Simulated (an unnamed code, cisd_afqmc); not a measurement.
Species: GaH, charge 0, singlet. GaH (SMILES [GaH]).
B3LYP-D3(BJ)/def2-TZVP minimum from the unnamed code:
```
Ga
H 1 1.6890
```

Atomisation energy term by term, kcal/mol (programs: unnamed code, cisd_afqmc). UHF or UKS for unpaired electrons; spin-orbit terms are left out. Correlated methods leave the cores frozen (noble-gas shells, and filled d and f shells in the p block). No relativity. AFQMC is phaseless with a CISD trial state; ± is one standard error, without the phaseless bias. Outlying blocks are dropped, and bars are widened where a walk drifts. Over all cases where full CI ran beside it in this data, AFQMC minus full CI had a median of +0.1 mEh and passed +0.4 mEh in a tenth of the cases. CBS(X,Y): correlation extrapolated as X^-3, Hartree-Fock from the larger set (Q,5: extrapolated as (X+1)exp(-9√X)). A bracket is a step between two methods taken in the basis named. Full CI freezes restricted core orbitals, also for open shells; the composite that ends in it estimates full CI at the basis-set limit. Where a partner has so few electrons that a lower coupled-cluster level is exact, that level stands in.

```
term                                                basis  kcal/mol
-----------------------  --------------------------------  --------
Hartree-Fock                         CBS(cc-pVQZ,cc-pV5Z)     47.71
CCSD correlation                     CBS(cc-pVQZ,cc-pV5Z)     20.78
(T)                                  CBS(cc-pVQZ,cc-pV5Z)      0.29
FCI - CCSD(T)                                     cc-pV5Z      0.03
minus zero-point energy  B3LYP-D3(BJ)/def2-TZVP, harmonic     -2.24
sum: D0                                                        66.6
```

The step beyond CCSD(T) by other levels: FCI in cc-pVDZ 0.06; CCSDTQ in cc-pVDZ 0.06; AFQMC/CISD in cc-pVDZ 0.03 ± 0.05; CCSDT(Q) in cc-pVDZ 0.05; FCI in cc-pVTZ 0.04; CCSDTQ in cc-pVTZ 0.04; AFQMC/CISD in cc-pVTZ 0.05 ± 0.05; CCSDT(Q) in cc-pVTZ 0.03; FCI in cc-pVQZ 0.03; CCSDTQ in cc-pVQZ 0.03; AFQMC/CISD in cc-pVQZ 0.09 ± 0.07; CCSDT(Q) in cc-pVQZ 0.03; CCSDT(Q) in cc-pV5Z 0.03 kcal/mol.
